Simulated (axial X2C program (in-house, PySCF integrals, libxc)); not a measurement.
Spin–orbit effects down a group: molecules with H, CCSD(T)

Computed with an axial X2C code built on PySCF integrals, spin-free (one-electron X2C) or two-component (2c: spin–orbit coupling with atomic mean-field Coulomb and Gaunt terms, which also bring small scalar terms), in Dyall basis sets with cores contracted in-house; open shells are unrestricted.

Basis sets: Ag dyall-cv3z, Au dyall-cv3z, Cu dyall-cv3z, H dyall-v3z, Rg dyall-cv3z. Frozen shells (counts by l): CuH Cu 3s2p, H none, 12 electrons correlated; AgH Ag 4s3p1d, H none, 12 electrons correlated; AuH Au 5s4p2d1f, H none, 12 electrons correlated; RgH Rg 6s5p3d2f, H none, 12 electrons correlated. Coupled cluster in natural virtuals with an MP2 remainder. Where the outer core of a metal is frozen, bonds come out longer and ionisation energies lower.

```json
{"molecule": "CuH", "spin-free state": "M_S = 0, Λ = 0", "Re (Å)": "1.448", "ωe (cm⁻¹)": "1986.9", "De (eV)": "2.90", "2c state": "Ω = 0", "Re 2c (Å)": "1.448", "ωe 2c (cm⁻¹)": "1984.9", "De 2c (eV)": "2.89"}
{"molecule": "AgH", "spin-free state": "?", "Re (Å)": "?", "ωe (cm⁻¹)": "?", "De (eV)": "?", "2c state": "?", "Re 2c (Å)": "?", "ωe 2c (cm⁻¹)": "?", "De 2c (eV)": "?"}
{"molecule": "AuH", "spin-free state": "M_S = 0, Λ = 0", "Re (Å)": "1.528", "ωe (cm⁻¹)": "2275.7", "De (eV)": "3.12", "2c state": "Ω = 0", "Re 2c (Å)": "1.527", "ωe 2c (cm⁻¹)": "2284.2", "De 2c (eV)": "3.15"}
{"molecule": "RgH", "spin-free state": "M_S = 0, Λ = 0", "Re (Å)": "1.520", "ωe (cm⁻¹)": "2750.1", "De (eV)": "3.59", "2c state": "Ω = 0", "Re 2c (Å)": "1.525", "ωe 2c (cm⁻¹)": "2687.8", "De 2c (eV)": "2.89"}
```

Q: Estimate the 2c Re and ωe of AgH as the mean of its neighbours in the table.

A: Re ≈ 1.487 Å, ωe ≈ 2134.6 cm⁻¹. The CCSD(T) runs give the row below, so the estimate misses by -0.137 Å and 395.3 cm⁻¹.

```tsv
molecule	spin-free state	Re (Å)	ωe (cm⁻¹)	De (eV)	2c state	Re 2c (Å)	ωe 2c (cm⁻¹)	De 2c (eV)
AgH	M_S = 0, Λ = 0	1.624	1740.4	2.36	Ω = 0	1.624	1739.3	2.36
```

Each entry is the lowest single determinant of a limited PBE0 search at one distance. De goes to single-determinant-based atoms at the same level (for ions the charge split of lowest energy) and is withheld (n/a) where an atom does not fit its ground term or J level. Main or longest-lived isotopes. One determinant is a doubtful description, or other states lie close, for CuH, AgH, AuH; these need not be ground states, and all values refer to the states named.

Run times: 8 timed runs behind this (inputs of 2 atoms) took 25 to 81 s of wall time each (median 48 s), on one thread of various Arm Neoverse and Intel Xeon processors. The hosts were shared, so the times are rough.
